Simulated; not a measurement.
Correlation energies from several functionals, in hartree. Species: Co4+ [Ar] 3d5; O4+ [He] 2s2; Pb3+ [Xe] 4f14 5d10 6s1. Calculated with a radial shooting solver on a logarithmic mesh with Libxc functionals: non-relativistic Kohn-Sham, PBE, spin-polarised, spherical densities, point nucleus. Every spin shell is full or empty, so the densities are truly spherical. Functionals are evaluated on that one density, not self-consistently.

| functional | Co4+ | O4+ | Pb3+ |
|---|---|---|---|
| PW92 | -2.0648 | -0.30772 | -8.4093 |
| Wigner | -1.1432 | -0.20650 | -4.2861 |
| PBE | -1.0434 | -0.10089 | -4.9501 |
| PBEsol | -1.2005 | -0.12483 | -5.5344 |
| P86 | -1.1840 | -0.12123 | -5.5539 |
| AM05 | -1.8978 | -0.27003 | -7.9326 |
| OP (B88) | -1.0374 | -0.13401 | -4.2827 |
| SCAN | -1.0330 | -0.10284 | -4.9670 |
| Tao-Mo | -0.98648 | -0.079326 | -4.8420 |

Cost: 3 timed runs behind this took 0.06 to 0.23 s of wall time each, on one thread (processor not recorded).
